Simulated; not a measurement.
Reactions of `C=[CH][AlH][CH3]`.

Computed with an electronic-structure code on PBE0-D4/def2-TZVP structures; ΔE is electronic, products minus reactants. CCSD(T)/CBS is the MP2 limit (def2-TZVPP, def2-QZVPP) plus CCSD(T) − MP2 in def2-TZVPP, frozen cores. This one scheme is used for every species. Functionals use def2-TZVPP. Elements past krypton have def2 core potentials. For Br, Se, Sn outer-core shells are correlated without core-valence functions, which leaves a few kJ/mol of doubt a bond. Scalar relativity is left out up to krypton. Each species was taken in one conformer, which may not be the lowest. Close contacts that the SMILES don't draw, and that count in the energies: S···Al 2.56 Å in `[CH3][AlH][O]CS`.

```csv
reaction,PBE0-D4 (kcal/mol),CCSD(T)/CBS(def2) (kcal/mol)
`C=[CH][AlH][CH3]` + `[SiH3]C[O][SnH3]` → `[CH3][AlH][O]C[SiH3]` + `C=[CH][SnH3]`,-23.5,-23.3
`C=[CH][AlH][CH3]` + `O[SiH2]F` → `C=CO[SiH2]F` + `[CH3][AlH2]`,16.8,19.1
`C=[CH][AlH][CH3]` + `C[O][SnH2][SH]` → `C[O][SnH2][S]C` + `C=[CH][AlH2]`,13.6,13.7
`C=[CH][AlH][CH3]` + `COC` → `CO[CH2][AlH][CH3]` + `C=C`,7.1,7.5
`C=[CH][AlH][CH3]` + `O[SiH](O)N[SiH2]Cl` → `C=[CH][AlH][SiH2]Cl` + `CN[SiH](O)O`,32.9,36.5
`C=[CH][AlH][CH3]` + `F[Si](F)(F)[SiH2]Cl` → `[CH3][AlH][SiH2]Cl` + `C=C[Si](F)(F)F`,-6.4,-6.1
`C=[CH][AlH][CH3]` + `O=CCCBr` → `[CH3][AlH][CH2]Br` + `C=CCC=O`,-0.2,0.5
`C=[CH][AlH][CH3]` + `F[Si](F)(F)[SeH]` → `C=C[Se][Si](F)(F)F` + `[CH3][AlH2]`,11.3,12.0
`C=[CH][AlH][CH3]` + `NC1N[SiH2]1` → `C=[CH][AlH][NH2]` + `CC1N[SiH2]1`,-26.9,-29.2
`C=[CH][AlH][CH3]` + `O[SiH2]OCS` → `[CH3][AlH][O]CS` + `C=C[SiH2]O`,-11.1,-9.3
```

Largest T1 diagnostic: 0.014, for `[SiH3]C[O][SnH3]`.

Wall-clock times of runs on species here (6 to 14 atoms): PBE0-D4/def2-TZVPP single point (30 runs), 0.5 to 11 s each on 2 to 4 threads, plus one NVIDIA H100 GPU for 3 of the runs; CCSD(T)/def2-QZVPP single point (2 runs), 7 s to 6.2 min each on 2 threads, plus one NVIDIA H100 GPU for one of the runs. They ran on various AMD EPYC, Arm Neoverse and Intel Xeon processors (where recorded). Some hosts and some GPUs were shared, and the program was a development build.
